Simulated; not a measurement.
Reactions of Cl2GeH2O2, SMILES `[OH][Ge]([OH])([Cl])[Cl]`.

Computed with an electronic-structure code on PBE0-D4/def2-TZVP structures; ΔE is electronic, products minus reactants. CCSD(T)/CBS is the MP2 limit (def2-TZVPP, def2-QZVPP) plus CCSD(T) − MP2 in def2-TZVPP, frozen cores. This one scheme is used for every species. Double bonds are as drawn, so ΔE can hold a change between cis and trans. Functionals use def2-TZVPP. def2 core potentials past Kr. For Ga, Ge, W outer-core shells are correlated without core-valence functions, which leaves a few kJ/mol of doubt a bond. Scalar relativity is left out up to krypton. Each species was taken in one conformer, which may not be the lowest.

```tsv
reaction	r2SCAN-D4 (eV)	MP2/CBS(def2) (eV)	CCSD(T)/CBS(def2) (eV)
`[OH][Ge]([OH])([Cl])[Cl]` + `F[SiH](F)[SiH3]` → `[OH][GeH]([Cl])[Cl]` + `O[Si](F)(F)[SiH3]`	-0.93	-0.94	-0.93
`[OH][Ge]([OH])([Cl])[Cl]` + `[NH]=[W](=[NH])([NH2])[F]` → `[OH][Ge]([F])([Cl])[Cl]` + `[NH]=[W](=[NH])([NH2])[OH]`	0.18	0.14	0.15
`[OH][Ge]([OH])([Cl])[Cl]` + `C[O][Ga]([F])[F]` → `C[O][Ge]([OH])([Cl])[Cl]` + `[OH][Ga]([F])[F]`	-0.08	-0.11	-0.10
`[OH][Ge]([OH])([Cl])[Cl]` + `F[Si](F)(S)S` → `[OH][Ge]([OH])([SH])[Cl]` + `F[Si](F)(S)Cl`	-0.14	-0.17	-0.15
`[OH][Ge]([OH])([Cl])[Cl]` + `F/C=C/Cl` → `[OH][Ge]([F])([Cl])[Cl]` + `O/C=C\Cl`	-0.61	-0.61	-0.57
```

Largest T1 diagnostic: 0.020, for `[NH]=[W](=[NH])([NH2])[OH]`.

Wall times of runs on species here: PBE0-D4/def2-TZVP vibrational analysis (14 runs), 33 s to 5.2 min each. They ran on 2 to 4 threads of various AMD EPYC and Arm Neoverse processors (where recorded), plus one NVIDIA H100 GPU for one of the runs. Some shared hosts and GPUs; development build.
